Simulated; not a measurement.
Initial-state core-level shifts of the berkelium ion Bk+ when its valence configuration changes from [Rn] 5f9 7s1. Calculated with a radial shooting solver on a logarithmic mesh with Libxc functionals: scalar-relativistic Kohn-Sham, LDA (Slater exchange, Perdew-Wang correlation), spin-polarised, spherical densities, finite nucleus; open shells are filled with parallel spins first (spin-orbit coupling, left out, can overturn this in heavy ions); Fermi nuclear charge, rms radius 5.82 fm (estimated from 0.836 A^(1/3) + 0.57 fm). Shifts are changes of the shell-averaged eigenvalues in eV (positive: less bound); the change of the density at the nucleus, which sets a Mossbauer isomer shift, is in e/bohr^3, on a base of 1.05e+07.

| valence | 3d | 4d | 5d | 6p | density at nucleus |
|---|---|---|---|---|---|
| 5f9 6d1 | +1.012 | +1.010 | +1.054 | +1.076 | -262 |
| 5f8 7s2 | -6.640 | -6.605 | -6.263 | -4.048 | +451 |
| 5f7 6d1 7s2 | -12.427 | -12.327 | -11.423 | -6.601 | +637 |
| 5f8.5 6d0.5 7s1 | -2.519 | -2.508 | -2.334 | -1.279 | +69 |
| 5f9 7p1 | -1.565 | -1.571 | -1.587 | -1.609 | -268 |
| 5f9 7s0.5 7p0.5 | -0.793 | -0.796 | -0.804 | -0.816 | -132 |
| 5f7 6d3 | -9.292 | -9.210 | -8.247 | -3.554 | -21 |
| 5f8 7s1 7p1 | -8.097 | -8.063 | -7.714 | -5.425 | +173 |
| 5f7 7s1 7p2 | -17.006 | -16.892 | -15.984 | -10.860 | +385 |

Run times: 10 timed runs behind this took 0.32 to 0.36 s of wall time each (median 0.33 s), on one thread (processor not recorded).
